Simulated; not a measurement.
The radon ion Rn+, 85 electrons, occupied as [Xe] 4f14 5d10 6s1 6p5 7p1 (not the ground configuration). All-electron calculation, scalar-relativistic Kohn-Sham, r2SCAN, spin-polarised, spherical densities, finite nucleus; open shells are filled with parallel spins first (spin-orbit coupling, left out, can overturn this in heavy ions); meta-GGA in the generalised Kohn-Sham scheme; Fermi nuclear charge, rms radius 5.6915 fm. Program: a radial shooting solver on a logarithmic mesh with Libxc functionals.

Normalised radial functions P(r) = r R(r), r in bohr:

r	5d down
0.001122	0.0000
0.001558	0.0001
0.002163	0.0001
0.003027	0.0003
0.004202	0.0007
0.005833	0.0018
0.008097	0.0041
0.01124	0.0096
0.0156	0.0216
0.02166	0.0468
0.03007	0.0953
0.04174	0.1777
0.05841	0.2942
0.08108	0.3943
0.1126	0.3735
0.1563	0.1156
0.2169	-0.3258
0.3011	-0.5928
0.418	-0.2914
0.5803	0.4643
0.8055	1.0511
1.127	1.0184
1.565	0.5847
2.172	0.2060
3.015	0.0429
4.186	0.0045
5.811	0.0002
8.067	0.0000
11.2	0.0000
15.54	0.0000

5d down: eigenvalue -63.440 eV, 2 radial nodes at r = 0.171, 0.480 bohr, <r> = 1.06 bohr, 90 % of the charge inside 1.57 bohr.

The calculation behind this needed 0.39 s of wall time on one thread (processor not recorded).
